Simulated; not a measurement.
An input meant for diphenyliodonium dicyanamide, `N#C[N-]C#N.c1ccc([I+]c2ccccc2)cc1` (charge 0, singlet; scaled by 0.96).

```yaml
crystal:
  periodic: [false, false, false]
  atoms:
    - {symbol: N, position_ang: [-1.646998, 1.533842, -0.317813]}
    - {symbol: C, position_ang: [-0.969135, 1.264614, 0.565101]}
    - {symbol: N, position_ang: [-0.256798, 1.017798, 1.563765]}
    - {symbol: C, position_ang: [0.631222, 0.144878, 1.656710]}
    - {symbol: N, position_ang: [1.457979, -0.637076, 1.795582]}
    - {symbol: C, position_ang: [-2.852568, -2.459387, 1.505170]}
    - {symbol: C, position_ang: [-3.170082, -1.689294, 0.446021]}
    - {symbol: C, position_ang: [-2.216299, -1.290359, -0.419400]}
    - {symbol: C, position_ang: [-0.962319, -1.700803, -0.170263]}
    - {symbol: I, position_ang: [0.494837, -1.261523, -1.571420]}
    - {symbol: C, position_ang: [1.370973, 0.588489, -1.274706]}
    - {symbol: C, position_ang: [0.795767, 1.652752, -1.857994]}
    - {symbol: C, position_ang: [1.446157, 2.828939, -1.755093]}
    - {symbol: C, position_ang: [2.613548, 2.907640, -1.085991]}
    - {symbol: C, position_ang: [3.144372, 1.816122, -0.499215]}
    - {symbol: C, position_ang: [2.520363, 0.623511, -0.581694]}
    - {symbol: C, position_ang: [-0.596905, -2.450673, 0.882255]}
    - {symbol: C, position_ang: [-1.576674, -2.834535, 1.724959]}
    - {symbol: H, position_ang: [-3.608826, -2.757654, 2.180073]}
    - {symbol: H, position_ang: [-4.164943, -1.369515, 0.292723]}
    - {symbol: H, position_ang: [-0.147422, 1.894168, -2.323464]}
    - {symbol: H, position_ang: [-0.147422, 1.594168, -2.323464]}
    - {symbol: H, position_ang: [1.015126, 3.691251, -2.186954]}
    - {symbol: H, position_ang: [3.108693, 3.837662, -1.005689]}
    - {symbol: H, position_ang: [4.042501, 1.885673, 0.052558]}
    - {symbol: H, position_ang: [2.881600, -0.219147, -0.060119]}
    - {symbol: H, position_ang: [0.414449, -2.669036, 1.085353]}
    - {symbol: H, position_ang: [-1.324526, -3.412223, 2.572365]}
basis:
  gaussian: {orbitals: def2-mTZVP}
hamiltonian: {xc: {name: B2PLYP}}
scf: {omitted_lower_state_checks: [starts]}
```

```sh
$ dft run in.yaml --threads 2 --pin off --events-out ev --progress --plain --max-ram 32768MiB --backend cuda --devices 0, --max-vram 18GiB
```

Shortened log:

```
Functional definition: B2PLYP
3608 factors; integrals over basis functions are off by at most 2.5e-3 eV
mean field evaluation 1: about -27151.8354 eV, gradient 1.0e2 eV
mean field evaluation 2: about -27152.3404 eV, gradient 9.9e1 eV
mean field evaluation 4: about -27163.9252 eV, gradient 6.5e1 eV
mean field evaluation 8: about -27176.2822 eV, gradient 1.5e0 eV
mean field evaluation 16: about -27176.3002 eV, gradient 1.4e-2 eV
mean field evaluation 32: about -27176.3002 eV, gradient 2.5e-6 eV
mean field -27176.30015633 eV, -998.7106099871 hartree, gradient 2.5e-6 eV, S^2 0.000000; 0 other end points of the search recorded, 0 dependent functions left out
21 core orbitals not correlated: weight in the atoms' cores, before any rotation towards them, 1.000 or more for the frozen orbitals, at most 0.000 for the correlated occupied ones
reference -27176.30041225 eV, -998.7106193921 hartree; 49, 49 occupied and 319, 319 virtual orbitals, 3608 factors
second order -86.04529893 eV of doubles, -0.00000000 eV of singles
Total energy: -27199.53264296 eV, -999.5643881233 hartree
Checks for a lower state left out: starts
```

In this input one atom was put on top of another. The run converged. The result belongs to that input, not to the species as meant.

In the def2 sets I takes a core potential; there is no spin–orbit coupling. Correlated methods freeze 21 core orbitals; core or outer-core shells of I are correlated, in sets that lack core-valence functions.

The run behind this (28 atoms in its input) took 6.5 s on one NVIDIA H100 GPU, with 2 threads of AMD EPYC 7R13. The host and GPU were shared with other jobs. The program was a development build.
